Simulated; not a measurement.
The numbers below are computed, except where a source is named.
All-electron atom: Es LXXI in [Ar] 3d10 4s1 (the NIST ground configuration).

Code: a radial shooting solver on a logarithmic mesh with Libxc functionals. Model: scalar-relativistic Kohn-Sham, r2SCAN, spin-polarised, spherical densities, finite nucleus; open shells are filled with parallel spins first (spin-orbit coupling, left out, can overturn this in heavy ions); meta-GGA in the generalised Kohn-Sham scheme; Fermi nuclear charge, rms radius 5.85 fm (estimated from 0.836 A^(1/3) + 0.57 fm).

Energy parts (eV):
| part | energy |
|---|---|
| total | -794218.14 |
| kinetic | 988672.18 |
| electron-nucleus | -1885488.71 |
| Hartree | 112240.34 |
| exchange-correlation | -9641.95 |

Orbitals (lengths in bohr, moments of r in powers of bohr):
| orbital | occ. | eigenvalue (eV) | <r^4> |
|---|---|---|---|
| 1s up | 1 | -143920.1 | 1.312e-07 |
| 1s down | 1 | -143917.8 | 1.312e-07 |
| 2s up | 1 | -31499.92 | 0.00001709 |
| 2s down | 1 | -31498.58 | 0.00001709 |
| 2p up | 3 | -26341.14 | 0.00001680 |
| 2p down | 3 | -26339.81 | 0.00001680 |
| 3s up | 1 | -11375.05 | 0.0005549 |
| 3s down | 1 | -11372.61 | 0.0005542 |
| 3p up | 3 | -9939.454 | 0.0006779 |
| 3p down | 3 | -9936.736 | 0.0006758 |
| 3d up | 5 | -8885.276 | 0.0005060 |
| 3d down | 5 | -8882.481 | 0.0005041 |
| 4s up | 1 | -5679.549 | 0.007378 |
| 4s down | 0 | -5652.044 | 0.007368 |
| 4p up | 0 | -5134.825 | 0.009174 |
| 4p down | 0 | -5108.442 | 0.009248 |
| 5s up | 0 | -3353.355 | 0.05165 |

The highest occupied level is 4s up at -5679.5 eV. For comparison, the ionisation energy in NIST's Atomic Spectra Database is 5690 eV (theoretical). In exact Kohn-Sham theory the highest level is minus the ionisation energy, but local and semilocal functionals leave it too shallow, through self-interaction and a potential that decays too fast; potentials with the right tail come closer. The density falls to 0.001 e/bohr^3 at r = 0.61 bohr. Summed over all electrons, <r^2> = 0.4344 bohr^2, which gives a Langevin (diamagnetic) susceptibility term of -0.344 x 10^-6 cm^3/mol.

Run time: the calculation behind this needed 0.23 s on one thread (processor not recorded).
